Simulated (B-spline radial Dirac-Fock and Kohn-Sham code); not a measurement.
## Ionisation of each subshell: Cm⁷⁰⁺

System: Cm⁷⁰⁺, 1s2 2s2 2p6 3s2 3p6 3d8; nuclear rms radius 5.8153 fm (A = 247).

The run's input, task.json:

```json
{"items": [{
  "Z": 96,
  "q": 70,
  "cfg": [[1, 0, 2], [2, 0, 2], [2, 1, 6], [3, 0, 2], [3, 1, 6], [3, 2, 8]],
  "A": 247,
  "rrms": 5.8153,
  "do": ["binding"]
}]}
```

Command: `python xray_run.py task.json out`

These are calculated numbers from an atomic code on a B-spline grid; the model is Dirac-Fock energy differences between relaxed states, corrected for Breit and QED terms. Correlation and solid-state effects are left out. Energies are counted from the vacuum level.

All terms are in eV, carry their sign (relaxation lowers the binding energy) and add up to the binding energy; ⟨r⟩ is the mean radius of the orbital in the initial state.

```tsv
subshell	−ε (Koopmans)	relaxation	Breit	QED	binding energy	⟨r⟩ (bohr)
K (1s)	134264.3	-56.51	-554.40	-299.04	133354.3	0.013
L1 (2s)	29647.7	-18.63	-71.70	-51.51	29505.9	0.053
L2 (2p1/2)	28808.4	-23.50	-117.59	-5.47	28661.9	0.042
L3 (2p3/2)	24025.5	-18.03	-60.64	-7.31	23939.5	0.053
M1 (3s)	10962.3	-2.82	-16.78	-12.96	10929.8	0.134
M2 (3p1/2)	10598.5	-3.58	-27.11	-1.95	10565.9	0.125
M3 (3p3/2)	9399.7	-2.51	-13.67	-2.33	9381.2	0.143
M4,5 (3d)	8741.4	-3.50	-9.92	0.21	8728.2	0.127
```

For the deepest level, K (1s), the Breit terms make up -0.416 % of the binding energy, QED -0.224 % and orbital relaxation -0.042 %.

Spin-orbit splittings: 2p 4722.3 eV, 3p 1184.7 eV.

Going to the tabulated ground configuration of the next ion removes an electron from M4,5 (3d), computed at 8728.2 eV. NIST lists 8620 ± 60 eV as the ionisation energy of this species (theoretical), -108.21 eV from the computed value. Where a p, d or f shell is open in either ion the computed value averages over both j values and all terms, while the table refers to the lowest levels; that difference holds spin-orbit splitting (largest in heavy or highly charged ions), term energies where several electrons share open shells, and correlation, and it can reach 10 % or more.
